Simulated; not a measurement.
Eu4+, configuration [Xe] 4f4.5 6p0.5 (fractional occupations, a model configuration).

Calculated with a radial shooting solver on a logarithmic mesh with Libxc functionals: Dirac Kohn-Sham, PBE, spin-unpolarised, spherical densities, point nucleus; open shells are shared between the two j in proportion to 2j + 1.

Energy parts (hartree):
part                       energy
total                 -10848.5192
kinetic                11798.7709
electron-nucleus      -26498.3306
Hartree                 4092.0382
exchange-correlation    -240.9976

Orbitals (lengths in bohr, moments of r in powers of bohr; r(max) is where P^2 peaks):
orbital      occ.  eigenvalue (hartree)      <r^2>   r(max)      <r>
1s1/2           2             -1777.945  0.0006791  0.01420  0.02232
2s1/2           2             -293.6725    0.01062  0.08071  0.09459
2p1/2           2             -278.6855   0.007726  0.06108  0.07908
2p3/2           4             -254.8756   0.008965  0.06680  0.08581
3s1/2           2             -66.43178    0.07108   0.2291   0.2492
3p1/2           2             -59.96629    0.06634   0.2163   0.2388
3p3/2           4             -55.11424    0.07347   0.2284   0.2517
3d3/2           4             -43.93436    0.05889   0.1819   0.2236
3d5/2           6             -42.87950    0.06089   0.1853   0.2276
4s1/2           2             -14.96100     0.3584   0.5268   0.5635
4p1/2           2             -12.45722     0.3771   0.5317   0.5758
4p3/2           4             -11.37088     0.4150   0.5572   0.6042
4d3/2           4              -7.24276     0.4734   0.5656   0.6393
4d5/2           6              -7.04508     0.4879   0.5738   0.6492
5s1/2           2              -3.42402      1.899    1.195    1.303
5p1/2           2              -2.68502      2.279    1.286    1.424
5p3/2           4              -2.50651      2.510    1.350    1.495
4f5/2     1.92857              -2.17986     0.7922   0.5696   0.7982
4f7/2     2.57143              -2.15166     0.8067   0.5738   0.8053
5d3/2           0              -1.47236      4.123    1.650    1.905
5d5/2           0              -1.45038      4.238    1.674    1.931
6s1/2           0              -1.22184      9.026    2.688    2.851
6p1/2    0.166667              -1.01372      11.34    3.011    3.194
6p3/2    0.333333              -0.97530      12.19    3.135    3.313
5f5/2           0              -0.66404      13.54    3.055    3.456
5f7/2           0              -0.66253      13.63    3.068    3.468
7p1/2           0              -0.54351      35.04    5.698    5.608
7p3/2           0              -0.52739      36.96    5.865    5.760

The highest occupied level is 6p3/2 at -26.539 eV. The configuration is held as typed, so some empty levels lie below it. Summed over all electrons, <r^2> = 37.15 bohr^2, which gives a Langevin (diamagnetic) susceptibility term of -29.4 x 10^-6 cm^3/mol.

Timing: the run behind this took 0.16 s on one thread (processor not recorded).
